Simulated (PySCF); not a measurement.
Orbital gap (eV) of eight silicon and germanium compounds: PBE beside PBE0, computed with PySCF for isolated molecules in the bases named; differences from unrounded values. The eight are the first of their class met in an unordered collection, after screening for sound electronic states; none was chosen by its value. Each molecule has one DFT geometry for both levels.

```csv
molecule,basis,PBE0,PBE,difference
"B(Me)2(OSiH3) (C2H9BOSi), SMILES CB(C)O[SiH3]",def2-TZVP,8.29,5.89,-2.39
"C₄H₉FSi, SMILES [C@]1([C@@H](C)C1)([SiH3])F",def2-TZVP,8.57,6.36,-2.21
"C2H6GeN2, SMILES N1[CH2][Ge@@H]([NH2])[CH]=1",def2-TZVP,6.06,3.67,-2.39
"ClH₅O₂Si₂, SMILES O[SiH](O)[SiH2]Cl",def2-TZVP,7.22,5.14,-2.08
"C2H9NSi2, SMILES [SiH2]1CN([SiH3])C1",def2-TZVP,6.33,4.21,-2.12
"CH₆ClNSi₃, SMILES [SiH2]1[SiH2]N=C[Si@@H]1Cl",def2-TZVP,4.94,2.75,-2.20
"BFH5NO2Si, SMILES [SiH2](F)NB(O)O",def2-TZVP,7.82,5.55,-2.27
"Si(H)(Cl)(Me)2 (C₂H₇ClSi), SMILES C[SiH](C)Cl",def2-TZVP,9.36,7.09,-2.27
```

PBE lies below PBE0 in 8 and above it in 0 of the eight; the mean signed difference is -2.24 and the largest -2.39 eV.
